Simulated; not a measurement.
Reactions of CH8NPSi (`NC[SiH2]P`).

Isolated molecules relaxed with PBE0-D4/def2-TZVP; ΔE leaves out vibrations. CCSD(T)/CBS is the MP2 limit (def2-TZVPP, def2-QZVPP) plus CCSD(T) − MP2 in def2-TZVPP, frozen cores. This one scheme is used for every species. Each species was taken in one conformer, which may not be the lowest.

(1) Order these by ΔE at CCSD(T)/CBS, lowest first. (Best estimate.)
A. `NC[SiH2]P` + CH₃OH → `COC[SiH2]P` + NH₃
B. `NC[SiH2]P` + `CC[SiH](O)O` → `CC[SiH](O)P` + `NC[SiH2]O`
C. `NC[SiH2]P` + `COC[SiH2]F` → `COC[SiH2]P` + `NC[SiH2]F`
D. `NC[SiH2]P` + `CNNC` → `CN[SiH2]CN` + `CNP`
E. `NC[SiH2]P` + `N=C(O)O` → `OC(O)=NP` + `NC[SiH3]`

Largest T1 diagnostic: 0.014, for `OC(O)=NP`.

Results:

(1) D (-35.7 kcal/mol), C (-2.4 kcal/mol), A (-0.2 kcal/mol), B (+5.2 kcal/mol), E (+8.8 kcal/mol).

Wall-clock times of runs on species here: CCSD(T)/def2-TZVPP single point (15 runs), 1.6 s to 20 min each. They ran on 2 to 4 threads of various AMD EPYC, Arm Neoverse and Intel Xeon processors (where recorded). Some shared hosts; development build.
